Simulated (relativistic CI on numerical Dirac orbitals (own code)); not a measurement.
Slater and spin-orbit integrals, Sg

Computed by Dirac-Coulomb-Breit CI, KLI orbitals optimised for each configuration, QED by a radiative potential, valence Slater integrals scaled by 0.85, P86 correlation energy added to each configuration (own radial code, finite nucleus).

Slater integrals F^k, G^k are unscaled and averaged over j, outside the closed core [Rn] 5f14; ζ comes from projecting the Hamiltonian with its Breit term on Σ l·s of the shell.

- 6d4.7s2: F^2(6d,6d) = 42367, F^4(6d,6d) = 27525, ζ(6d) = 3163 cm⁻¹; <r>(6d) = 2.392, <r^2>(6d) = 6.932 (bohr units).
- 6d3.7s2.7p: F^2(6d,6d) = 45463, F^4(6d,6d) = 29776, ζ(6d) = 3835.4, F^2(6d,7p) = 19057, G^1(6d,7p) = 13475, G^3(6d,7p) = 9305.8, ζ(7p) = 8472.5 cm⁻¹; <r>(6d) = 2.258, <r^2>(6d) = 6.077, <r>(7p) = 4.594, <r^2>(7p) = 24.7 (bohr units).
- 6d5.7s: F^2(6d,6d) = 41195, F^4(6d,6d) = 26686, ζ(6d) = 2897.9, G^2(6d,7s) = 28380 cm⁻¹; <r>(6d) = 2.449, <r^2>(6d) = 7.312, <r>(7s) = 3.043, <r^2>(7s) = 10.52 (bohr units).

(1) Give the Racah parameters of the d shell in 6d4.7s2.

In this model ζ of a weakly bound d, f or g electron outside closed shells comes out too small, for d by up to a factor of two or three and at times with the wrong sign; that of an outer p electron is too small as well.

Correlation outside the listed configurations is missing or only estimated: errors of thousands of cm⁻¹ between configurations and terms are usual at this charge. Rates and lifetimes follow the computed energies and can be off by large factors. The fine structure of a lone outer electron comes out too small, for d and f at times inverted, and misplaced configurations move strength between like terms.

Averages of the first 10 configurations, taken without configuration mixing, which lowers the lowest level and can move excited configurations by several eV; other configurations of the list can lie among them:

| Configuration | Parity | States | Average energy above the lowest level (eV) |
| --- | --- | --- | --- |
| 6d4.7s2 | even | 210 | 3.3 |
| 6d3.7s2.7p | odd | 720 | 5.7 |
| 6d5.7s | even | 504 | 6.1 |
| 6d4.7s.7p | odd | 2520 | 8.0 |
| 6d6 | even | 210 | 9.8 |
| 6d4.7s.7d | even | 4200 | 10.7 |
| 6d3.7s2.8s | even | 240 | 7.9 |
| 6d3.7s2.8p | odd | 720 | 8.8 |
| 6d3.7s2.7d | even | 1200 | 8.9 |
| 6d5.7p | odd | 1512 | 11.1 |

Answers

(1) B = F²/49 − 5F⁴/441 = 553 cm⁻¹ and C = 35F⁴/441 = 2185 cm⁻¹; values fitted to spectra at such low charge are typically 15 to 30 % smaller.

Timing: the run behind this took 5.7 s on one thread of AMD EPYC 7R43 (Zen 3). The host was shared with other jobs, which can slow a run.
